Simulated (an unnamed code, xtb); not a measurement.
# Ranking isomers of C3HBF

4 gas-phase structures of C3HBF, found in a search over its isomers (lower ones may exist). Each was relaxed with GFN2-xTB:

A. `[CH]=C=C=BF`, a doublet
B. `B=C=C=[C]F`, a doublet
C. a doublet given by its coordinates
D. `[C]=C1[CH]B1F`, a doublet

C (Å):

```yaml
atoms:
  - { symbol: C, position_ang: [-1.0353, -0.9000, 0.2623] }
  - { symbol: C, position_ang: [-1.0804, 0.4428, 0.1566] }
  - { symbol: C, position_ang: [-0.0635, -0.1518, -0.6451] }
  - { symbol: B, position_ang: [0.9869, -0.1635, -1.5396] }
  - { symbol: F, position_ang: [1.9709, -0.2473, -2.3685] }
  - { symbol: H, position_ang: [-1.4235, 1.4332, 0.3434] }
```

Close contacts (Å): C1–C2 1.35, C1–C3 1.53, C2–C3 1.43, C3–B4 1.38, B4–F5 1.29, C2–H6 1.06.

**Question.** Estimate their order in r2SCAN-D4/def2-SVP energy at these geometries, lowest first.

**Answer.** Calculated order at r2SCAN-D4/def2-SVP: A (0.000), D (1.038), C (1.281), B (2.428) eV.

Energies above the lowest of each column, in eV; the last columns are at PBE0-D3(BJ)/pcseg-1 geometries and were run for some of them only (a dash: not run or not comparable):

```csv
structure,GFN2-xTB,HF/STO-3G,r2SCAN-D4/def2-SVP,PBE0-D3(BJ)/pcseg-1,CCSD(T)/def2-SVP
A,0.000,0.000,0.000,0.000,0.000
D,1.748,1.146,1.038,0.740,0.651
C,1.505,1.723,1.281,1.166,1.273
B,1.313,1.874,2.428,–,–
```

Every level run on A puts it lowest or level with the lowest. Frequencies (PBE0-D3(BJ)/pcseg-1) were run for A, C, D alone. Open shells are spin-unrestricted, some with notable spin contamination.

Over these structures GFN2-xTB departs from r2SCAN-D4/def2-SVP by 0.535 eV on average once a common shift is removed. The r2SCAN-D4/def2-SVP energy: about 17 s on a shared host (unnamed code).

Hardware used for the timed run behind this: one thread of Arm Neoverse V1. The machine was shared with other jobs.
